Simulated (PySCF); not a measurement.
PySCF input (PW6B95/def2-TZVPD):

```python
from pyscf import gto, scf, dft

mol = gto.M(
    atom='''
    Si   -0.00000000   -0.00000000   -1.08888770
    S     0.00000000    0.00000000    0.95277674
    ''',
    basis='def2-tzvpd',
    charge=-1,
    spin=1,
    symmetry='C2v',
    verbose=4,
)

mf = dft.UKS(mol, xc='pw6b95').density_fit(auxbasis='def2-universal-jkfit')
mf.grids.level = 3
mf.conv_tol = 1e-9
mf.max_cycle = 100
mf.max_memory = 1500
mf.kernel()
if not mf.converged:
    mf = mf.newton()
    mf.kernel(mf.make_rdm1())
mf.analyze()
```

Output:

```
PySCF version 2.14.0

[INPUT] verbose = 4
[INPUT] num. atoms = 2
[INPUT] num. electrons = 31
[INPUT] charge = -1
[INPUT] spin (= nelec alpha-beta = 2S) = 1
[INPUT] symmetry C2v subgroup None
[INPUT] Mole.unit = angstrom
[INPUT] Symbol           X                Y                Z      unit          X                Y                Z       unit  Magmom
[INPUT]  1 Si     0.000000000000   0.000000000000  -1.088887700000 AA    0.000000000000   0.000000000000  -2.057699533408 Bohr   0.0
[INPUT]  2 S      0.000000000000   0.000000000000   0.952776740000 AA    0.000000000000   0.000000000000   1.800487096456 Bohr   0.0

nuclear repulsion = 58.0583630315274
point group symmetry = Coov, use subgroup C2v
symmetry origin: [0.00000000e+00 0.00000000e+00 2.51963499e-09]
symmetry axis x: [1. 0. 0.]
symmetry axis y: [0. 1. 0.]
symmetry axis z: [0. 0. 1.]
num. orbitals of irrep A1 = 39
num. orbitals of irrep A2 = 8
num. orbitals of irrep B1 = 21
num. orbitals of irrep B2 = 21
number of shells = 31
number of NR pGTOs = 141
number of NR cGTOs = 89
basis = def2-tzvpd
ecp = {}

******** <class 'pyscf.df.df_jk.DFSymAdaptedUKS'> ********
method = DFSymAdaptedUKS
initial guess = minao
damping factor = 0
level_shift factor = 0
DIIS = <class 'pyscf.scf.diis.CDIIS'>
diis_start_cycle = 1
diis_space = 8
diis_damp = 0
SCF conv_tol = 1e-09
SCF conv_tol_grad = None
SCF max_cycles = 100
direct_scf = False
number electrons alpha = 16  beta = 15
XC library pyscf.dft.libxc version 7.1.2
    S. Lehtola, C. Steigemann, M. J. T. Oliveira, and M. A. L. Marques,  SoftwareX 7, 1–5 (2018)
XC functionals = pw6b95
    Y. Zhao and D. G. Truhlar,  J. Phys. Chem. A 109, 5656 (2005)
radial grids:
    Treutler-Ahlrichs [JCP 102, 346 (1995); DOI:10.1063/1.469408] (M4) radial grids

becke partition: Becke, JCP 88, 2547 (1988); DOI:10.1063/1.454033
pruning grids: <function nwchem_prune>
grids dens level: 3
symmetrized grids: C2v
atomic radii adjust function: <function treutler_atomic_radii_adjust>
small_rho_cutoff = 0
Freeze 0 electrons in irreps []
    31 free electrons in irreps A1 A2 B1 B2
Set gradient conv threshold to 3.16228e-05
tot grids = 38064
[...]
beta  HOMO (B1) = -0.065235979192952  LUMO (B2) = 0.121327090147592
  HOMO = 0.0460635900067  LUMO = 0.113504006846  gap/eV = 1.83515
Extra cycle  E= -688.31495173703  delta_E= -1.6e-11  |g|= 2.35e-06  |ddm|= 6.85e-06
converged SCF energy = -688.31495173703  <S^2> = 0.75463355  2S+1 = 2.0046282
**** SCF Summaries ****
Total Energy =                        -688.314951737030469
Nuclear Repulsion Energy =              58.058363031527364
One-electron Energy =                -1074.238324205486151
Two-electron Energy =                  327.865009436928290
Two-electron Coulomb Energy =          375.222100802879936
DFT Exchange-Correlation Energy =      -47.357091365951639
HOMO-LUMO gap [eV] =                     1.835147215975608
Wave-function symmetry = B1
alpha occupancy for each irrep:     A1   A2   B1   B2
                                     9    0    4    3
beta  occupancy for each irrep:     A1   A2   B1   B2
                                     9    0    3    3
**** MO energy ****
alpha MO #1 (A1 #1), energy= -88.9937790652902 occ= 1
alpha MO #2 (A1 #2), energy= -66.2380219572766 occ= 1
alpha MO #3 (A1 #3), energy= -7.79796011111148 occ= 1
alpha MO #4 (B2 #1), energy= -5.73099450102348 occ= 1
alpha MO #5 (A1 #4), energy= -5.73046790688967 occ= 1
alpha MO #6 (B1 #1), energy= -5.72993077721606 occ= 1
alpha MO #7 (A1 #5), energy= -5.15980084262931 occ= 1
alpha MO #8 (B2 #2), energy= -3.49554141609803 occ= 1
alpha MO #9 (B1 #2), energy= -3.49393968760478 occ= 1
alpha MO #10 (A1 #6), energy= -3.48991384426793 occ= 1
alpha MO #11 (A1 #7), energy= -0.492373728964672 occ= 1
alpha MO #12 (A1 #8), energy= -0.237254707576728 occ= 1
alpha MO #13 (B1 #3), energy= -0.0861515019846042 occ= 1
alpha MO #14 (A1 #9), energy= -0.0806394461845343 occ= 1
alpha MO #15 (B2 #3), energy= -0.0799797083120257 occ= 1
alpha MO #16 (B1 #4), energy= 0.0460635900067032 occ= 1
alpha MO #17 (B2 #4), energy= 0.113504006846433 occ= 0
alpha MO #18 (A1 #10), energy= 0.138695222164845 occ= 0
alpha MO #19 (B2 #5), energy= 0.162960276865979 occ= 0
alpha MO #20 (B1 #5), energy= 0.163789741143338 occ= 0
alpha MO #21 (A1 #11), energy= 0.166884805228392 occ= 0
alpha MO #22 (A1 #12), energy= 0.194884597532603 occ= 0
alpha MO #23 (A2 #1), energy= 0.240123290832534 occ= 0
alpha MO #24 (A1 #13), energy= 0.240428129177168 occ= 0
alpha MO #25 (B1 #6), energy= 0.270265215531657 occ= 0
alpha MO #26 (B2 #6), energy= 0.273203637983002 occ= 0
alpha MO #27 (A1 #14), energy= 0.296824184581098 occ= 0
alpha MO #28 (A1 #15), energy= 0.316300641454873 occ= 0
alpha MO #29 (A1 #16), energy= 0.354513921391928 occ= 0
alpha MO #30 (A2 #2), energy= 0.357632860045111 occ= 0
alpha MO #31 (A1 #17), energy= 0.358447373425575 occ= 0
alpha MO #32 (B1 #7), energy= 0.365194486509786 occ= 0
alpha MO #33 (B2 #7), energy= 0.366511004944238 occ= 0
alpha MO #34 (B1 #8), energy= 0.428873201759394 occ= 0
alpha MO #35 (B2 #8), energy= 0.429379101973019 occ= 0
alpha MO #36 (A2 #3), energy= 0.500864302940743 occ= 0
alpha MO #37 (A1 #18), energy= 0.501274061674103 occ= 0
alpha MO #38 (A1 #19), energy= 0.520677365662646 occ= 0
alpha MO #39 (B1 #9), energy= 0.545575605035024 occ= 0
alpha MO #40 (B2 #9), energy= 0.546830572945442 occ= 0
alpha MO #41 (A1 #20), energy= 0.551750692811527 occ= 0
alpha MO #42 (A1 #21), energy= 0.650749425492332 occ= 0
alpha MO #43 (B2 #10), energy= 0.677031756832086 occ= 0
alpha MO #44 (B1 #10), energy= 0.680126760077293 occ= 0
alpha MO #45 (A2 #4), energy= 0.727353165670152 occ= 0
alpha MO #46 (A1 #22), energy= 0.727400235823765 occ= 0
alpha MO #47 (A1 #23), energy= 0.750121957468195 occ= 0
alpha MO #48 (B2 #11), energy= 0.782988303766427 occ= 0
alpha MO #49 (B1 #11), energy= 0.783422370156583 occ= 0
alpha MO #50 (A1 #24), energy= 0.870074103556803 occ= 0
alpha MO #51 (A1 #25), energy= 1.17228411952294 occ= 0
alpha MO #52 (B2 #12), energy= 1.19325308130763 occ= 0
alpha MO #53 (B1 #12), energy= 1.19341941835767 occ= 0
alpha MO #54 (A2 #5), energy= 1.21117475342324 occ= 0
alpha MO #55 (A1 #26), energy= 1.2115689961795 occ= 0
alpha MO #56 (B2 #13), energy= 1.25352247549922 occ= 0
alpha MO #57 (A2 #6), energy= 1.25547352458889 occ= 0
alpha MO #58 (A1 #27), energy= 1.25630248074867 occ= 0
alpha MO #59 (B1 #13), energy= 1.25634475528723 occ= 0
alpha MO #60 (A1 #28), energy= 1.33393374833506 occ= 0
alpha MO #61 (B2 #14), energy= 1.41099756999495 occ= 0
alpha MO #62 (B1 #14), energy= 1.41112514191382 occ= 0
alpha MO #63 (A1 #29), energy= 1.45813730053931 occ= 0
alpha MO #64 (B2 #15), energy= 1.52427071282123 occ= 0
alpha MO #65 (B1 #15), energy= 1.52545195096446 occ= 0
alpha MO #66 (A1 #30), energy= 1.82563425785534 occ= 0
alpha MO #67 (A2 #7), energy= 1.84149844412273 occ= 0
alpha MO #68 (A1 #31), energy= 1.8415885785841 occ= 0
alpha MO #69 (B2 #16), energy= 1.85356250013625 occ= 0
alpha MO #70 (B1 #16), energy= 1.85628447143858 occ= 0
alpha MO #71 (B2 #17), energy= 1.88780831689657 occ= 0
alpha MO #72 (B1 #17), energy= 1.8878185447027 occ= 0
alpha MO #73 (A1 #32), energy= 1.97299501712905 occ= 0
alpha MO #74 (A2 #8), energy= 1.99501578287416 occ= 0
alpha MO #75 (A1 #33), energy= 1.99509447508853 occ= 0
alpha MO #76 (B2 #18), energy= 2.13822334259933 occ= 0
alpha MO #77 (B1 #18), energy= 2.14133778274636 occ= 0
alpha MO #78 (A1 #34), energy= 2.20530405383019 occ= 0
alpha MO #79 (B2 #19), energy= 2.3909388335939 occ= 0
alpha MO #80 (B1 #19), energy= 2.39459353042627 occ= 0
alpha MO #81 (A1 #35), energy= 2.74765560950793 occ= 0
alpha MO #82 (B1 #20), energy= 6.25947175478156 occ= 0
alpha MO #83 (B2 #20), energy= 6.25991938947411 occ= 0
alpha MO #84 (A1 #36), energy= 6.5438423802201 occ= 0
alpha MO #85 (B2 #21), energy= 9.17898352315434 occ= 0
alpha MO #86 (B1 #21), energy= 9.18131097248066 occ= 0
alpha MO #87 (A1 #37), energy= 9.27306739153737 occ= 0
alpha MO #88 (A1 #38), energy= 10.4239763821148 occ= 0
alpha MO #89 (A1 #39), energy= 18.8934935647868 occ= 0
beta  MO #1 (A1 #1), energy= -88.9927468079908 occ= 1
beta  MO #2 (A1 #2), energy= -66.2354830763164 occ= 1
beta  MO #3 (A1 #3), energy= -7.79706434053093 occ= 1
beta  MO #4 (B2 #1), energy= -5.73073858918503 occ= 1
beta  MO #5 (A1 #4), energy= -5.72999181765769 occ= 1
beta  MO #6 (B1 #1), energy= -5.72618678907353 occ= 1
beta  MO #7 (A1 #5), energy= -5.1574226905106 occ= 1
beta  MO #8 (B2 #2), energy= -3.49397940868541 occ= 1
beta  MO #9 (A1 #6), energy= -3.48856807986615 occ= 1
beta  MO #10 (B1 #2), energy= -3.48517063091634 occ= 1
beta  MO #11 (A1 #7), energy= -0.486030712160769 occ= 1
beta  MO #12 (A1 #8), energy= -0.216956548781731 occ= 1
beta  MO #13 (B2 #3), energy= -0.0777961792003907 occ= 1
[...]
```
